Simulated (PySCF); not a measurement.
## `C(=C(C#C)[C@H](C)F)=O`, C6H5FO

Cartesian coordinates in Å; atom numbers follow the order of the lines, from 1:
```xyz
13

C     2.702   -0.226   -0.177
C     1.611    0.271   -0.120
C     0.306    0.812   -0.028
C     0.058    1.986   -0.541
O    -0.145    3.037   -0.987
C    -0.761   -0.039    0.640
C    -1.222   -1.173   -0.265
F    -1.844    0.751    0.966
H     3.659   -0.649   -0.232
H    -0.369   -0.427    1.590
H    -1.637   -0.771   -1.186
H    -1.987   -1.758    0.240
H    -0.376   -1.813   -0.501
```

Computed, not measured: GIAO BHandHLYP/MINI magnetisability, rotational g tensor and spin-rotation constants, non-relativistic, gas phase (PySCF 2.14.0). Geometry: GFN2-xTB.

Task: How diamagnetic is it, and how anisotropic?

Result: Isotropic -1234 × 10⁻³⁰ J/T², or -74.3 × 10⁻⁶ cm³/mol; principal values -1344, -1235, -1123 × 10⁻³⁰ J/T², anisotropy 192 × 10⁻³⁰ J/T² (root of half the summed squared differences of the principal values). The susceptibility is in cgs units.

Task: Split it along the inertial axes a, b, c into diamagnetic and paramagnetic parts about the centre of mass, with the quadrupole moment.

Result: 
| axis | χ (10⁻⁶ cm³/mol) | diamagnetic (10⁻⁶ cm³/mol) | paramagnetic (10⁻⁶ cm³/mol) | summed x² of all electrons (Å²) | quadrupole Θ (D Å) |
| --- | --- | --- | --- | --- | --- |
| a | -80.8 | -614.0 | 533.2 | 137.7 | +2.96 |
| b | -74.5 | -702.1 | 627.7 | 116.9 | -0.61 |
| c | -67.7 | -1080.2 | 1012.5 | 27.8 | -2.35 |

Anisotropies 2χaa − χbb − χcc = -19.4 and 2χbb − χaa − χcc = -0.4 × 10⁻⁶ cm³/mol. Θ is traceless in Buckingham's convention.

Task: And the rotational g tensor?

Result: 
| axis | rotational constant (GHz) | g | nuclear part | electronic part |
| --- | --- | --- | --- | --- |
| a | 2.2535 | -0.0121 | 0.5525 | -0.5645 |
| b | 1.8944 | -0.0139 | 0.5447 | -0.5586 |
| c | 1.1593 | -0.0116 | 0.5398 | -0.5514 |

Asymmetric top; isotopes 12C, 19F, 1H, 16O; no vibrational averaging.

Timing: the PySCF run behind this (13 atoms in its input) took 8.9 s of wall time on one thread of Arm Neoverse N1, with a peak memory of 0.52 GiB. The host was shared with other jobs.
